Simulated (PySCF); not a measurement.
Someone meant to run CASSCF(2,3)/STO-3G (PySCF) on H$_{2}$BO$_{2}$, charge +1, singlet, geometry from GFN2-xTB (a state made from the parent by changing its charge).

Input for PySCF:
```python
from pyscf import gto, scf, mcscf
import numpy

mol = gto.M(
    atom='''
O     1.147163    0.089377   -0.415317
B    -0.000000    0.000000    0.000000
O    -1.147163   -0.089377    0.415317
H     2.036317    0.176724   -0.753931
H    -2.036317   -0.176724    0.753931
''',
    basis='sto-3g',
    charge=1,
    spin=0,
    verbose=4,
)

mf = scf.RHF(mol)
mf.kernel()
mc = mcscf.CASSCF(mf, 3, 2)
mc.fix_spin_(ss=0.0)
mc.max_cycle_macro = 1
mc.kernel()
occ = numpy.linalg.eigvalsh(mc.fcisolver.make_rdm1(mc.ci, mc.ncas, mc.nelecas))[::-1]
ss = mc.fcisolver.spin_square(mc.ci, mc.ncas, mc.nelecas)[0]
print('natural occupations', occ.round(4), ' <S^2>', round(ss, 4))
```

What the program printed (banner, timings and long lists left out):

```
******** <class 'pyscf.mcscf.mc1step.CASSCF'> ********
CAS (1e+1e, 3o), ncore = 10, nvir = 4
max_cycle_macro = 1
max_cycle_micro = 4
conv_tol = 1e-07
conv_tol_grad = None
orbital rotation max_stepsize = 0.02
orbital rotation threshold for CI restart = 0.01
augmented hessian ah_max_cycle = 30
augmented hessian ah_conv_tol = 1e-12
augmented hessian ah_linear dependence = 1e-14
augmented hessian ah_level shift = 1e-08
augmented hessian ah_start_tol = 2.5
augmented hessian ah_start_cycle = 3
augmented hessian ah_grad_trust_region = 3
kf_trust_region = 3
kf_interval = 4
ci_response_space = 4
ci_grad_trust_region = 3
with_dep4 0
natorb = False
canonicalization = True
sorting_mo_energy = False
ao2mo_level = 2
internal_rotation = False
******** <class 'pyscf.fci.addons.SpinPenaltyFCISolver'> ********
max. cycles = 50
conv_tol = 1e-08
davidson only = True
linear dependence = 1e-12
level shift = 0.001
max iter space = 12
nroots = 1
pspace_size = 400
spin = None
CASCI E = -173.081860755892  S^2 = 0.0000000
Set conv_tol_grad to 0.000316228
macro iter   1 ( 10 JK    3 micro), CASSCF E = -173.082349122188  dE = -4.88366296e-04  S^2 = 0.0000000
               |grad[o]|=0.0234  |grad[c]|=0.000216  |ddm|=0.00252  |maxRot[o]|=0.0233
1-step CASSCF not converged,   1 macro ( 10 JK   3 micro) steps
CASSCF canonicalization
Density matrix diagonal elements [1.98610383e+00 4.29749921e-05 1.38531986e-02]
CASSCF energy = -173.082349122188
CASCI E = -173.082349122188  E(CI) = -1.98237515466388  S^2 = 0.0000000
natural occupations [1.9861 0.0139 0.    ]  <S^2> 0.0
```

Why isn't this the intended calculation, and what should change?

max_cycle_macro is too small. The run doesn't converge: `1-step CASSCF not converged,   1 macro ( 10 JK   3 micro) steps`. Mend: leave the default.
```diff
 mc.fix_spin_(ss=0.0)
-mc.max_cycle_macro = 1
 mc.kernel()
```
The mended run converges to -173.08235 Eh.
